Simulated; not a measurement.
CH$_{5}$FGaNO (`C[O][Ga]([NH2])[F]`) at its PBE0-D4/def2-TZVP geometry, where that method's forces vanish. Total charge 0; spin multiplicity 1.

```xyz
10

C     0.5820   -1.5845    1.0325
O     0.0387   -0.2873    0.9242
Ga   -0.1867    0.5291   -0.6233
N    -0.9741    2.1332   -0.8131
F     0.3165   -0.3568   -2.0522
H     1.4774   -1.5543    1.6619
H     0.8583   -2.0176    0.0652
H    -0.1474   -2.2481    1.5083
H    -1.0777    2.7488   -0.0243
H    -0.8870    2.6376   -1.6792
```

**Question.** What forces (eV/Å) does PBE-D4/def2-TZVPP give on these atoms? (Best estimate.)

**Answer.** The calculation gave: 
```
C1   0.102 -0.230 -0.035
O2  -0.166  0.272  0.460
Ga3 -0.028  0.213  0.031
N4  -0.195 -0.069  0.000
F5   0.158 -0.298 -0.486
H6   0.196 -0.005  0.137
H7   0.068 -0.117 -0.186
H8  -0.151 -0.155  0.104
H9  -0.026  0.217  0.267
H10  0.042  0.171 -0.291
```

Wall-clock time of a run on this molecule: PBE0-D4/def2-TZVP relaxation, 27 s. It ran on one NVIDIA H100 GPU, with 2 threads of AMD EPYC 7R13. Shared host and GPU; development build.
